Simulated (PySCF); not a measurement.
## At⁺ (astatine, charge +1): UHF calculation

Configuration: [Xe] 4f14 5d10 6s2 6p4, high-spin 3P determinant. Calculation: PySCF 2.14, in aug-cc-pwCVTZ-DK3 with one added diffuse shell each of s, d, f type (12s10p9d6f1g, 138 functions); the spin-free X2C one-electron Hamiltonian (Gaussian nucleus).

```
Total energy                                                  : -22864.330697 hartree
One-electron energy                                           : -31190.0295 hartree
Hartree (Coulomb) energy                                      : 8741.0302 hartree
Exchange energy                                               : -415.3314 hartree
⟨S²⟩                                                          : 2.0100
⟨L²⟩                                                          : 2.041
Sum of ⟨r⟩                                                    : 48.27 bohr
Sum of ⟨r²⟩                                                   : 64.18 bohr²
Traceless quadrupole moment −½Σ⟨3z² − r²⟩ along its main axis : -2.56 e·bohr²
Langevin diamagnetic susceptibility                           : -50.8 ×10⁻⁶ cm³/mol
```

| shell | electrons | mean orbital energy (eV) | spread (eV) | rms radius, mean of both spins (bohr) |
| --- | --- | --- | --- | --- |
| 1s α | 1 | -96236.8 | 0 | 0.0172 |
| 1s β | 1 | -96236.7 | 0 | 0.0172 |
| 2s α | 1 | -17618.2 | 0 | 0.0694 |
| 2s β | 1 | -17618.2 | 0 | 0.0694 |
| 2p α | 3 | -15076.0 | 0.060 | 0.0644 |
| 2p β | 3 | -15076.0 | 0.024 | 0.0644 |
| 3s α | 1 | -4382.2 | 0 | 0.177 |
| 3s β | 1 | -4382.2 | 0 | 0.177 |
| 3p α | 3 | -3646.7 | 0.142 | 0.181 |
| 3p β | 3 | -3646.6 | 0.013 | 0.181 |
| 3d α | 5 | -2886.8 | 0.120 | 0.165 |
| 3d β | 5 | -2886.8 | 0.082 | 0.165 |
| 4s α | 1 | -1080.7 | 0 | 0.385 |
| 4s β | 1 | -1080.5 | 0 | 0.385 |
| 4p α | 3 | -834.55 | 0.268 | 0.412 |
| 4p β | 3 | -834.38 | 0.047 | 0.412 |
| 4d α | 5 | -545.74 | 0.255 | 0.435 |
| 4d β | 5 | -545.66 | 0.179 | 0.435 |
| 4f α | 7 | -232.47 | 0.278 | 0.453 |
| 4f β | 7 | -232.41 | 0.218 | 0.453 |
| 5s α | 1 | -221.91 | 0 | 0.842 |
| 5s β | 1 | -221.52 | 0 | 0.842 |
| 5p α | 3 | -147.93 | 0.551 | 0.951 |
| 5p β | 3 | -147.56 | 0.015 | 0.951 |
| 5d α | 5 | -58.828 | 0.678 | 1.20 |
| 5d β | 5 | -58.443 | 0.306 | 1.20 |
| 6s α | 1 | -35.860 | 0 | 2.09 |
| 6s β | 1 | -31.266 | 0 | 2.09 |
| 6p α | 3 | -19.350 | 1.506 | 2.63 |
| 6p β | 1 | -17.326 | 0 | 2.63 |

Spin-orbit coupling is strong in this species (close to jj coupling), so the high-spin LS determinant is a model state, not a physical level.

Densities and radii are taken from the X2C orbitals without a picture-change correction, which distorts them close to the nucleus.

Spin-orbit constants ζ (cm⁻¹) from the X2C one-electron operator on these orbitals: bare nucleus, nucleus screened by l(l+1)(2l+1)/3 electrons, and screened by the Breit-Pauli mean field of the electrons.

| shell | bare | screened nucleus | mean field |
| --- | --- | --- | --- |
| 2p | 12780000 | 12480000 | n/a |
| 3p | 2913000 | 2844000 | n/a |
| 3d | 443600 | 391400 | n/a |
| 4p | 724200 | 707100 | n/a |
| 4d | 99530 | 87820 | n/a |
| 4f | 21880 | 14670 | n/a |
| 5p | 139700 | 136400 | n/a |
| 5d | 13760 | 12150 | n/a |
| 6p | 15640 | 15270 | n/a |

To first order the Landé constant is A = -7637 cm⁻¹, so the lowest level has J = 2 and lies 0.947 eV below the centre of the term. This holds in LS coupling only, and this species is close to jj coupling.

Cost: the PySCF run behind this took 4.2 s on one thread of Intel Xeon 6975P-C. The host was shared with other jobs. Work shared with other runs, such as the integrals, isn't counted.
